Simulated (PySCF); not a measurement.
From one molecule to another.

First species: C7H14Si2.
SMILES: `CC[SiH2]C#C[SiH2]C1CC1`

Second species: C5H13FSi3.
SMILES: `C[SiH2]C1=CC[SiH2][C@H]1[SiH2]F`

Levels: PBE0/pcSseg-1 for HOMO energy, LUMO energy and HOMO–LUMO gap. Geometries: GFN2-xTB. All species are isolated and taken at one optimised geometry, non-relativistic unless stated. Electronic properties by PySCF.

The conformers computed, where there is a choice (atom-mapped SMILES and torsion angles):
- `[CH3:1][CH2:2][SiH2:3][C:4]#[C:5][SiH2:6][CH:7]1[CH2:8][CH2:9]1`: C1–C2–Si3–C4 61°, C5–Si6–C7–C8 159°

The conformers of `C[SiH2]C1=CC[SiH2][C@H]1[SiH2]F` aren't listed.

Values for the first species:

```
HOMO energy   : -7.76 eV
LUMO energy   : -0.35 eV
HOMO–LUMO gap : 7.41 eV
```

(1) Estimate the same properties for the second species, and the change in each.

Answers

(1) 
```
     property     first    second  second less first
  HOMO energy  -7.76 eV  -7.10 eV           +0.66 eV
  LUMO energy  -0.35 eV  -0.37 eV           -0.02 eV
HOMO–LUMO gap   7.41 eV   6.73 eV           -0.68 eV
```

Of two timed runs behind this (PBE0/pcSseg-1 NMR shielding; inputs of 22 to 23 atoms), the shorter took 68 s of wall time and the longer 2.1 min, on one thread of Arm Neoverse N1 or Arm Neoverse V1. The hosts were shared with other jobs.
